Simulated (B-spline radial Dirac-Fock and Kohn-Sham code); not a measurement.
# Pu¹⁵⁺: scattering cross sections and density moments

System: the Pu¹⁵⁺ ion, configuration 1s2 2s2 2p6 3s2 3p6 3d10 4s2 4p6 4d10 4f14 5s2 5p6 5d10 6s1.

Input of the calculation (task.json; shells as n, l, electrons):

```json
{"items": [{
  "Z": 94,
  "q": 15,
  "cfg": [[1, 0, 2], [2, 0, 2], [2, 1, 6], [3, 0, 2], [3, 1, 6], [3, 2, 10], [4, 0, 2], [4, 1, 6], [4, 2, 10], [4, 3, 14], [5, 0, 2], [5, 1, 6], [5, 2, 10], [6, 0, 1]],
  "A": 244,
  "rrms": 5.8948,
  "do": ["scatter"],
  "s": [0.0, 0.03, 0.04, 0.05, 0.07, 0.09, 0.11, 0.14, 0.18, 0.22, 0.28, 0.36, 0.46, 0.58, 0.74, 0.94, 1.19, 1.51, 1.91, 2.43, 3.08, 3.92, 4.97],
  "pz": [0, 0.1, 0.2, 0.3, 0.4, 0.5, 0.6, 0.8, 1.0, 1.2, 1.4, 1.6, 1.8, 2.0, 2.5, 3.0, 4.0, 5.0, 7.0, 10.0, 15.0, 20.0, 30.0, 40.0, 60.0, 100.0],
  "hv_scatter": [1000, 2000, 5000, 17479.3, 20000, 30000, 100000, 500000]
}]}
```

Run with: `python xray_run.py task.json out`

Level of theory: configuration-average Dirac-Fock orbitals; a B-spline atomic structure program.

- Sum of ⟨r⟩: 28.46 bohr
- Sum of ⟨r²⟩: 17.71 bohr²
- Sum of ⟨1/r⟩: 808.01 per bohr
- Langevin diamagnetic susceptibility: -14.0 × 10⁻⁶ cm³/mol
- Lamb shielding (α²/3)Σ⟨1/r⟩: 14340 ppm

Coherent scattering is the Thomson cross section weighted by f₀², without anomalous dispersion; incoherent scattering is Klein-Nishina weighted by S. The Lamb formula is the non-relativistic shielding expression. Electron correlation is left out. A dash stands where the photon energy is too low for the approximation behind that column; near and below the binding energies the other columns are rough too.

```csv
hν (keV),coherent (b),incoherent (b),incoherent per electron (b)
1,4108,–,–
2,3982,0.9507,0.0120
5,3302,4.224,0.0535
17.4793,1277,16.37,0.207
20,1093,18.01,0.228
30,648.8,22.85,0.289
100,104.4,31.01,0.392
500,5.866,22.05,0.279
```

Incoherent scattering overtakes coherent scattering between 100 and 500 keV.
